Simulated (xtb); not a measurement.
C2F3N (SMILES N#CC(F)(F)F), singlet, at a GFN2-xTB geometry, atoms displaced at random by about 0.06 Å a coordinate; GFN2-xTB (xtb).

Starting point, a job that works:

Here is a job for xtb.
```
$ xtb mol.xyz --gfn 2 --chrg 0 --uhf 0 --opt --json

# file mol.xyz
6

C     -0.04184976     0.02116814    -0.31329135
C     -0.06043407     0.01217920     1.06576024
F     -0.04799415     1.18308127    -0.84773898
F      1.05816104    -0.60998173    -0.85397179
F     -1.09990210    -0.54340572    -0.73238377
N      0.04285628     0.01677469     2.28803412
```

It converges to -21.33642 Eh.

Edit:
```diff
-$ xtb mol.xyz --gfn 2 --chrg 0 --uhf 0 --opt --json
+$ xtb mol.xyz --gfn 3 --chrg 0 --uhf 0 --opt --json
```

**Question.** What does the program do after this edit?

**Answer.** --gfn 3 names no method. The program accepts it and gives the same energy as the correct input, -21.33642 Eh, so here the slip does no harm.

Edit:
```diff
-$ xtb mol.xyz --gfn 2 --chrg 0 --uhf 0 --opt --json
+$ xtb mol.xyz --gfn 2 --chrg 0 --uhf 0 --opt --alpb tfh --json
```

**Question.** Predict the outcome of the edited job.

**Answer.** The solvent name is misspelt. The program stops before any SCF cycle: `-1- solv_model_loadInternalParam: solvent: 'tfh' is not parametrized`.

Edit:
```diff
-$ xtb mol.xyz --gfn 2 --chrg 0 --uhf 0 --opt --json
+$ xtb mol.xyz --gfn 2 --chrg 0 --uhf 0 --opt --charge=0 --json
```

**Question.** What happens when this is run?

**Answer.** An option is misspelt. The program ignores the option; the run is otherwise unchanged.
